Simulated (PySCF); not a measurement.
Isomers of C5H5FO2. Theory: TDDFT PBE0/def2-SVPD, vertical, gas phase, core orbitals frozen in the response in PySCF 2.14.0, density-fitted response routines. Geometries: GFN2-xTB; one conformer of each isolated species. Triplets are in the Tamm–Dancoff approximation.

**Question.** Rank by computed LUMO energy, lowest first.
A. `COC1[C@H](F)C(C=1)=O`
B. `O=CO[C@@H]1C=C[C@@H]1F`
C. `C=C(F)/C=C\C(=O)O`
D. `O=C1OCC=C1CF`
E. `O(c1cc(oc1)F)C`

**Answer.** C (-1.82 eV), D (-1.48 eV), A (-1.13 eV), B (-0.77 eV), E (0.25 eV).

```json
{"SMILES": "C=C(F)/C=C\\C(=O)O", "LUMO (eV)": "-1.82", "HOMO (eV)": "-7.35", "T1 (eV)": "2.99", "first f ≥ 0.01 (nm)": "254", "α (au)": "73.4", "gap (eV)": "5.53", "S1 mainly": "H→L (53%)"}
{"SMILES": "O=C1OCC=C1CF", "LUMO (eV)": "-1.48", "HOMO (eV)": "-8.33", "T1 (eV)": "4.05", "first f ≥ 0.01 (nm)": "196", "α (au)": "63.7", "gap (eV)": "6.85", "S1 mainly": "H-1→L (97%)"}
{"SMILES": "COC1=CC(=O)[C@H]1F", "LUMO (eV)": "-1.13", "HOMO (eV)": "-7.32", "T1 (eV)": "3.83", "first f ≥ 0.01 (nm)": "196", "α (au)": "66.8", "gap (eV)": "6.19", "S1 mainly": "H→L (94%)"}
{"SMILES": "O=CO[C@@H]1C=C[C@@H]1F", "LUMO (eV)": "-0.77", "HOMO (eV)": "-8.20", "T1 (eV)": "4.39", "first f ≥ 0.01 (nm)": "192", "α (au)": "63.2", "gap (eV)": "7.43", "S1 mainly": "H→L+1 (62%)"}
{"SMILES": "COc1coc(F)c1", "LUMO (eV)": "0.25", "HOMO (eV)": "-6.23", "T1 (eV)": "3.81", "first f ≥ 0.01 (nm)": "213", "α (au)": "64.3", "gap (eV)": "6.48", "S1 mainly": "H→L+1 (91%)"}
```

H and L stand for HOMO and LUMO.

Time and hardware: 5 timed runs behind this (TDDFT PBE0/def2-SVPD; inputs of 13 atoms) took 24 to 41 s of wall time each (median 33 s), on one thread of various Arm Neoverse and Intel Xeon processors (where recorded). Some hosts were shared with other jobs.
